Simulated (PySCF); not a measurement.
## Structure elucidation problem

An unknown has the formula C6H4ClF. Its calculated NMR data are:

$^{1}$H NMR (600 MHz, computed): δ 7.60 (m, 2H), 7.32 (m, 2H).

$^{13}$C{$^{1}$H} NMR (computed): δ 171.2 (C), 140.2 (C), 136.5 (CH, 2C), 122.5 (CH, 2C).

PySCF 2.14 calculation with GIAO PBE0/pcSseg-1 shieldings and geometry: GFN2-xTB; averaged over atoms made equivalent by symmetry, fast rotation or ring inversion, non-relativistic, in vacuum, single conformer.

Shifts are taken against calculated references (same method and geometry level): $^{1}$H (σref 31.72), $^{13}$C (σref 186.93) vs TMS.

Choose the structure that fits.
A. Fc1ccc(Cl)cc1
B. C=C1C=C(Cl)/C1=C/F
C. Fc1cccc(Cl)c1
D. F[C@@]12C=C[C@@H]1C(Cl)=C2
E. CC#CC#C[C@@H](F)Cl

## Answers

A. 

- Rings plus π bonds: 4 (1 ring in the answer).
- 4 carbon signals for 6 carbons: some carbons are equivalent by symmetry or fast rotation.
- Carbon types of the structure: 2 × C, 4 × CH, which accounts for all hydrogens.
- δC 171.2: aromatic carbon bearing fluorine; σ withdrawal by the attached heteroatom moves it downfield of the ring CH carbons.
- δC 140.2: aromatic carbon bearing chlorine.
- δC 136.5, 122.5: aromatic CH.
- δH 7.60, 7.32: hydrogen on an aromatic CH; it sits in the deshielding region of the aromatic ring current.

The others: CC#CC#C[C@@H](F)Cl would give 6 carbon signals, not 4; C=C1C=C(Cl)/C1=C/F would give 6 carbon signals, not 4; Fc1cccc(Cl)c1 would give 6 carbon signals, not 4; F[C@@]12C=C[C@@H]1C(Cl)=C2 would give 6 carbon signals, not 4.

Carbons that carry Cl, above all several Cl atoms, come out too deshielded, partly because spin–orbit coupling is missing. Splittings by $^{19}$F in the carbon and heteronuclear signals aren't shown, as no couplings were computed. Shifts are as computed. Against solution values, carbons near 30 ppm lie about +3 ppm off and those near 130 ppm about +5 ppm; carbons on Cl a further +6 ppm. Of 1211 compounds with measured shifts, 218 miss one by over three times the rms of a fit or turn the order of signals round; such compounds aren't used in these exercises. Multiplicities follow the n + 1 count of equivalent neighbours, as no J values were calculated; m marks all less simple cases, F and P coupling included.

Timing: 5 timed runs behind this (PBE0/pcSseg-1 NMR shielding; inputs of 12 atoms) took 15 to 32 s of wall time each (median 30 s), on one thread (processor not recorded).
